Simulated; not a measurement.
Reaction (formal exchange of groups at a Ge–N bond): `[CH3][GeH]([NH2])[NH2]` + `C=O` → `[CH3][GeH]([NH2])[CH]=O` + NH₃

Gas-phase electronic energies from the program, PBE0-D4/def2-TZVP geometries. CCSD(T)/CBS is the MP2 limit (def2-TZVPP, def2-QZVPP) plus CCSD(T) − MP2 in def2-TZVPP, frozen cores. This one scheme is used for every species. Functionals use def2-TZVPP. B3LYP here is the variant with VWN-RPA as its local correlation; programs differ in this. For Ge outer-core shells are correlated without core-valence functions, which leaves a few kJ/mol of doubt a bond. Scalar relativity is left out up to krypton. One conformer a species, not always the lowest.

`[CH3][GeH]([NH2])[NH2]`:

Cartesian coordinates in Å:
```
C 1.409 0.038 0.932
Ge -0.205 0.423 -0.076
N 0.091 0.156 -1.868
N -1.473 -0.779 0.523
H 1.257 0.213 1.998
H 1.691 -1.006 0.786
H 2.224 0.673 0.585
H -0.630 1.909 0.039
H -0.509 0.690 -2.479
H 0.066 -0.814 -2.152
H -1.511 -0.885 1.528
H -2.411 -0.618 0.184
```

`C=O`:

```xyz
4

C    -0.001    0.005    0.000
O     0.167   -1.176   -0.084
H     0.267    0.573    0.914
H    -0.433    0.598   -0.830
```

`[CH3][GeH]([NH2])[CH]=O`:

Z-matrix (Å, degrees):
```
C
Ge 1 1.939
H 1 1.091 2 109.9
H 1 1.090 2 110.0 3 -119.0
H 1 1.090 2 110.2 3 120.1
N 2 1.842 1 109.5 3 -57.4
C 2 2.015 1 107.8 3 64.3
H 2 1.543 1 114.1 3 -175.6
H 6 1.010 2 115.2 1 63.7
H 6 1.010 2 115.3 1 -168.1
O 7 1.203 2 122.4 1 8.4
H 7 1.120 2 118.3 1 -169.8
```

NH₃:

Cartesian coordinates in Å:
```
N 0.251 -0.117 -0.049
H 0.192 0.268 0.885
H 0.057 0.638 -0.695
H -0.501 -0.789 -0.142
```

```json
{"level": "PBE-D4", "ΔE (kJ/mol)": "19.2", "difference from CCSD(T)/CBS": "-12.5"}
{"level": "r2SCAN-D4", "ΔE (kJ/mol)": "25.4", "difference from CCSD(T)/CBS": "-6.3"}
{"level": "B3LYP-D4", "ΔE (kJ/mol)": "26.5", "difference from CCSD(T)/CBS": "-5.2"}
{"level": "ωB97X-V", "ΔE (kJ/mol)": "30.8", "difference from CCSD(T)/CBS": "-0.9"}
{"level": "B2PLYP", "ΔE (kJ/mol)": "31.0", "difference from CCSD(T)/CBS": "-0.7"}
{"level": "MP2/def2-TZVPP", "ΔE (kJ/mol)": "35.4", "difference from CCSD(T)/CBS": "3.7"}
{"level": "SCS-MP2/def2-TZVPP", "ΔE (kJ/mol)": "36.8", "difference from CCSD(T)/CBS": "5.1"}
{"level": "CCSD/def2-TZVPP", "ΔE (kJ/mol)": "34.6", "difference from CCSD(T)/CBS": "2.9"}
{"level": "MP2/def2-QZVPP", "ΔE (kJ/mol)": "35.0", "difference from CCSD(T)/CBS": "3.3"}
{"level": "MP2/CBS(def2)", "ΔE (kJ/mol)": "34.5", "difference from CCSD(T)/CBS": "2.8"}
{"level": "CCSD(T)/CBS", "ΔE (kJ/mol)": "31.7", "difference from CCSD(T)/CBS": "0"}
```

Largest T1 diagnostic among the species: 0.015.

From PBE to PBE0 (25 % exact exchange), in def2-TZVPP and without D4, ΔE moves by +6.6 kJ/mol. In def2-TZVPP, CCSD(T) changes the Hartree–Fock value by −11.2 kJ/mol (the triples alone add −2.0 kJ/mol) and MP2 changes it by −8.3 kJ/mol.

CCSD(T)/CBS has its own doubt, a few kJ/mol and more with outer-core shells, so smaller differences from it don't rank the levels.

Wall-clock times of runs on species here (4 to 12 atoms): PBE0-D4/def2-TZVPP single point (4 runs), 0.35 to 8.6 s each on 2 to 4 threads; B3LYP-D4/def2-TZVPP single point (4 runs), 0.5 to 13 s each on 2 to 4 threads; wB97X-V/def2-TZVPP single point (4 runs), 0.95 to 17 s each on 2 to 4 threads; PBE0-D4/def2-TZVP vibrational analysis (2 runs), 4 to 7.5 s each on 2 threads; PBE0-D4/def2-TZVP relaxation (4 runs), 2.4 s to 5.6 min each on 2 to 4 threads; CCSD(T)/def2-TZVPP single point (4 runs), 1 s to 7 min each on 2 to 4 threads. They ran on various AMD EPYC and Intel Xeon processors (where recorded). Some hosts were shared, so the times are rough. The program was a development build.
